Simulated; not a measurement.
Trial structure: C2H8F2Si2 (intended: SMILES C[Si](C)(F)[SiH2]F), torsions set: F4-Si2-Si5-F6 = -120 deg, H7-C1-Si2-Si5 = 0 deg, Si5-Si2-C3-H10 = 180 deg.

```xyz
14

C     -1.4454     1.0967     0.2883
Si    -0.3639    -0.3086    -0.2936
C      0.0757    -1.3991     1.1558
F     -1.1905    -1.2146    -1.4506
Si     1.5052     0.5188    -1.1906
F      2.8391    -0.0521    -0.3318
H     -0.9441     2.0625     0.0725
H     -2.4188     1.0580    -0.2424
H     -1.6155     1.0040     1.3806
H     -0.8521    -1.8112     1.6028
H      0.7209    -2.2322     0.8088
H      0.6195    -0.8018     1.9160
H      1.6028     0.0925    -2.5943
H      1.4672     1.9869    -1.1217
```
Charge 0, spin multiplicity 1.

### Question
What does the optimisation end at, by PBE0/def2-TZVP, restricted as run?

### Answer
After 34 energy evaluations the energy has fallen by 10.1 kcal/mol and the intended bonds are there. The end point (C1): minimum. The set torsions now read -72, -63, -177°.

Final geometry:
```xyz
14

C     -1.5746     1.0010     0.1525
Si    -0.3436    -0.3600    -0.1729
C      0.1599    -1.2366     1.3903
F     -1.0553    -1.4419    -1.1357
Si     1.5300     0.4913    -1.3258
F      2.6877    -0.6248    -1.4080
H     -1.1438     1.7701     0.7995
H     -1.8975     1.4798    -0.7747
H     -2.4610     0.5985     0.6511
H     -0.7144    -1.6653     1.8878
H      0.8643    -2.0441     1.1792
H      0.6401    -0.5427     2.0858
H      1.2053     0.9070    -2.7169
H      2.1028     1.6674    -0.6123
```

Another start of this set ends 0.22 kcal/mol lower at this level (same bonds; that end against this one: another conformation, C–Si–Si–F torsions 63° against 46/171°; Cs). Bonds are judged by distance (1.2 times the sum of covalent radii, 1.32 for bridging hydrogen, 1.5 where pieces are held stiffly; atoms across a flat four-ring of two O, N, S or halogen bridges, and doubly bridged s-block atoms, are not joined).
